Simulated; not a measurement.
Reactions of ClHSi, SMILES `[SiH]Cl`.

Gas-phase electronic energies from the program, PBE0-D4/def2-TZVP geometries. CBS: MP2 limit from def2 TZ/QZ plus the TZ coupled-cluster correction, frozen cores. Small cases extrapolate CCSD(T) itself. Functionals use def2-TZVPP. For Br outer-core shells are correlated without core-valence functions, which leaves a few kJ/mol of doubt a bond. Scalar relativity is left out up to krypton. One conformer a species, not always the lowest.

| reaction | ωB97M-V (kcal/mol) | MP2/CBS(def2) (kcal/mol) |
| --- | --- | --- |
| `[SiH]Cl` + `C[CH2][Al]([CH3])[OH]` → `C[SiH]` + `C[CH2][Al]([OH])[Cl]` | -8.8 | -9.7 |
| `[SiH]Cl` + `C#CCOC` → `C[Si]Cl` + `C#CCO` | -23.7 | -25.6 |
| `[SiH]Cl` + `O[SiH3]` → `[SiH]O[SiH3]` + HCl | -3.0 | -2.9 |
| `[SiH]Cl` + H₂O → `O[SiH]` + HCl | -1.0 | 0.0 |
| `[SiH]Cl` + HBr → `[SiH]Br` + HCl | -0.1 | -0.9 |
| `[SiH]Cl` + H₂S → `[SiH]S` + HCl | 1.8 | 0.7 |

Give the CCSD(T)/CBS values in the same order. (Estimate.)

The calculation gave: -9.7, -23.8, -3.3, -0.3, -0.8, 1.2 kcal/mol.

Largest T1 diagnostic: 0.016, for `[SiH]S`.

Extrapolated directly: `[SiH]Cl` + H₂O → `O[SiH]` + HCl; `[SiH]Cl` + H₂S → `[SiH]S` + HCl.

Wall times of runs on species here (2 to 14 atoms): PBE0-D4/def2-TZVPP single point (16 runs), 0.2 to 4.4 s each; PBE0-D4/def2-TZVP vibrational analysis (16 runs), 0.8 s to 2.5 min each. They ran on 2 to 4 threads of various AMD EPYC and Arm Neoverse processors (where recorded). Some hosts were shared with other jobs. The program was a development build.
